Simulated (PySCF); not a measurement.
# C2H6Si2 (charge 0, multiplicity 1)

Level of theory: B3LYP-D3(BJ)/def2-TZVP (PySCF). In this run the bonds changed from the drawn structure C=[Si]1C[SiH2]1. The values are for the resulting cyclic silylene, a puckered four-membered C–Si–C–Si ring with a two-coordinate Si2.

```yaml
HOMO: -5.80 eV
dipole_moment: 0.96 D
LUMO: -2.52 eV
HOMO–LUMO gap: 3.28 eV
total_energy: -17928.56 eV
cost: about 60 core-seconds (a rough figure)
```

Bonded distances (Å): C1–Si2 1.932, C1–Si4 1.883, C1–H5 1.087, C1–H6 1.100, Si2–C3 1.932, Si2–Si4 2.657 (across the ring, not a bond), C3–Si4 1.883, C3–H7 1.087, C3–H8 1.100, Si4–H9 1.485, Si4–H10 1.487. Angles (°): Si2–C1–Si4 88.3, Si2–C1–H5 119.9, Si2–C1–H6 106.7, Si4–C1–H5 125.1, Si4–C1–H6 106.1, H5–C1–H6 108.3, C1–Si2–C3 84.3, C1–Si2–Si4 45.1, C3–Si2–Si4 45.1, Si2–C3–Si4 88.3, Si2–C3–H7 119.9, Si2–C3–H8 106.8, Si4–C3–H7 125.0, Si4–C3–H8 106.2, H7–C3–H8 108.3, C1–Si4–Si2 46.6, C1–Si4–C3 87.0, C1–Si4–H9 111.7, C1–Si4–H10 118.9, Si2–Si4–C3 46.6, Si2–Si4–H9 101.9, Si2–Si4–H10 150.7, C3–Si4–H9 111.7, C3–Si4–H10 119.0, H9–Si4–H10 107.5.
Charge 0, spin multiplicity 1.
